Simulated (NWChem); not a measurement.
InAsH6O; SMILES of its parts [AsH3].[InH2][OH]

```xyz
9

In     0.2248    -1.1474     0.0000
H      0.8621    -1.5380    -1.5607
H      0.8621    -1.5380     1.5607
O     -1.7243    -0.5183     0.0000
H     -2.4011    -1.2017     0.0000
As     0.1154     1.7357     0.0000
H     -0.7379     2.2501     1.1317
H     -0.7379     2.2501    -1.1317
H      1.1246     2.8699     0.0000
```
Atoms are numbered in this order, from 1.

Results from NWChem. Medium grid unless said otherwise, to which SCAN and Minnesota functionals are sensitive. Structure relaxed at the PBE0/def2-SVP level. Not confirmed as a minimum by frequencies. def2 effective core potentials on In; no spin-orbit coupling. B3LYP is NWChem's, with the RPA form of VWN correlation. Total energies of different functionals are on different scales.

| level | energy (Ha) | highest occupied level (eV) | orbital gap (eV) | dipole (D) |
|---|---|---|---|---|
| B3LYP/def2-SVP | -2504.5807 | -6.59 | 5.77 | 1.46 |
| PBE/def2-SVP | -2504.0358 | -5.24 | 3.95 | 1.58 |
| MN15-L/def2-SVP | -2503.7464 | -5.94 | 4.90 | 1.62 |
| M06-L/def2-SVP | -2504.5427 | [?] | [?] | 1.54 |
| BP86/def2-SVP | -2504.8594 | -5.36 | 4.02 | 1.55 |
| OLYP/def2-SVP | -2505.2777 | -5.10 | 4.01 | 1.53 |
| TPSS/def2-SVP | -2504.3644 | -5.41 | 4.28 | 1.54 |
| RPBE/def2-SVP | -2504.4087 | -5.20 | 3.97 | 1.56 |
| KT2/def2-SVP | -2515.6046 | -5.37 | 4.02 | 1.67 |

### Question
Fill in the missing entries.

### Answer

- M06-L/def2-SVP, highest occupied level (eV): -5.54
- M06-L/def2-SVP, orbital gap (eV): 4.77
